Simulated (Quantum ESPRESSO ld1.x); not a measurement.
Species: the lawrencium ion Lr3+. Configuration: [Rn] 5f13.75 6f0.25 (fractional occupations, a model configuration). Calculated with ld1.x of Quantum ESPRESSO 7.5: Dirac Kohn-Sham, exchange-only LDA, spin-unpolarised, spherical densities, point nucleus; open shells are shared between the two j in proportion to 2j + 1.

Unscreened Slater integrals over Kohn-Sham orbitals (cm^-1). Large and small components are both included. Empty in this configuration: 6d3/2, 6d5/2, 7s1/2.

integral,value
"F0(6f7/2,6f7/2)",39552
"F2(6f7/2,6f7/2)",21637
"F4(6f7/2,6f7/2)",14416
"F6(6f7/2,6f7/2)",10653
"F0(6f7/2,6f5/2)",39738
"F2(6f7/2,6f5/2)",21715
"F4(6f7/2,6f5/2)",14454
"G2(6f7/2,6f5/2)",21710
"G4(6f7/2,6f5/2)",14452
"G6(6f7/2,6f5/2)",10675
"F0(6f7/2,6d5/2)",48617
"F2(6f7/2,6d5/2)",15741
"F4(6f7/2,6d5/2)",8161.5
"G1(6f7/2,6d5/2)",11470
"G3(6f7/2,6d5/2)",7164.6
"G5(6f7/2,6d5/2)",5101.4
"F0(6f7/2,6d3/2)",48832
"F2(6f7/2,6d3/2)",14847
"G3(6f7/2,6d3/2)",6233.9
"G5(6f7/2,6d3/2)",4453.7
"F0(6f7/2,7s1/2)",47535
"G3(6f7/2,7s1/2)",11808
"F0(6f5/2,6f5/2)",39928
"F2(6f5/2,6f5/2)",21800
"F4(6f5/2,6f5/2)",14499
"F0(6f5/2,6d5/2)",49077
"F2(6f5/2,6d5/2)",16173
"F4(6f5/2,6d5/2)",8476.9
"G1(6f5/2,6d5/2)",12256
"G3(6f5/2,6d5/2)",7603.5
"G5(6f5/2,6d5/2)",5397.5
"F0(6f5/2,6d3/2)",49297
"F2(6f5/2,6d3/2)",15272
"G1(6f5/2,6d3/2)",10649
"G3(6f5/2,6d3/2)",6651.4
"F0(6f5/2,7s1/2)",47949
"G3(6f5/2,7s1/2)",12267
"F0(6d5/2,6d5/2)",86858
"F2(6d5/2,6d5/2)",46546
"F4(6d5/2,6d5/2)",31037
"F0(6d5/2,6d3/2)",88953
"F2(6d5/2,6d3/2)",47517
"G2(6d5/2,6d3/2)",47374
"G4(6d5/2,6d3/2)",31593
"F0(6d5/2,7s1/2)",76457
"G2(6d5/2,7s1/2)",31065
"F0(6d3/2,6d3/2)",91256
"F2(6d3/2,6d3/2)",48806
"F0(6d3/2,7s1/2)",77662
"G2(6d3/2,7s1/2)",28915
"F0(7s1/2,7s1/2)",70367

The run behind this took 0.88 s of wall time on one thread (processor not recorded).
